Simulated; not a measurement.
Program: an electronic-structure code. Geometries: PBE0-D4/def2-TZVP. ΔE: electronic, gas phase. CCSD(T)/CBS is the MP2 limit (def2-TZVPP, def2-QZVPP) plus CCSD(T) − MP2 in def2-TZVPP, frozen cores. This one scheme is used for every species. DFT in def2-TZVPP. For Br outer-core shells are correlated without core-valence functions, which leaves a few kJ/mol of doubt a bond. Scalar relativity is left out up to krypton.

`FC([SiH3])Br` + H₂ → `FCBr` + SiH₄  (hydrogenolysis of a C–Si bond)

```
       species  PBE0-D4 energy (Eh)
`FC([SiH3])Br`          -3003.49310
            H₂             -1.16855
        `FCBr`          -2712.91936
          SiH₄           -291.75788
```

Problem. Work out ΔE.

Solution. ΔE = (-2712.91936) + (-291.75788) − (-3003.49310) − (-1.16855) = -0.01559 Eh = -9.8 kcal/mol. CCSD(T)/CBS gives -8.8 kcal/mol.

Largest T1 diagnostic among the species: 0.011.

From PBE to PBE0 (25 % exact exchange), in def2-TZVPP and without D4, ΔE moves by −1.3 kcal/mol. The D4 term adds +2.5 kcal/mol with B3LYP and +1.3 kcal/mol with PBE0; it sums over pairs of atoms, weighted by their polarisabilities, and B3LYP, whose exchange is more repulsive, gets the larger term. In def2-TZVPP, CCSD(T) changes the Hartree–Fock value by +6.4 kcal/mol (the triples alone add +1.3 kcal/mol) and MP2 changes it by +7.6 kcal/mol.

B3LYP here is the variant with VWN-RPA as its local correlation; programs differ in this.

Wall-clock times of runs on species here (2 to 8 atoms): PBE0-D4/def2-TZVPP single point (4 runs), 0.05 to 2.6 s each; MP2/def2-QZVPP single point (2 runs), 5.5 to 16 s each. They ran on 2 to 4 threads of Arm Neoverse V1 (where recorded). Some hosts were shared, so the times are rough. The program was a development build.
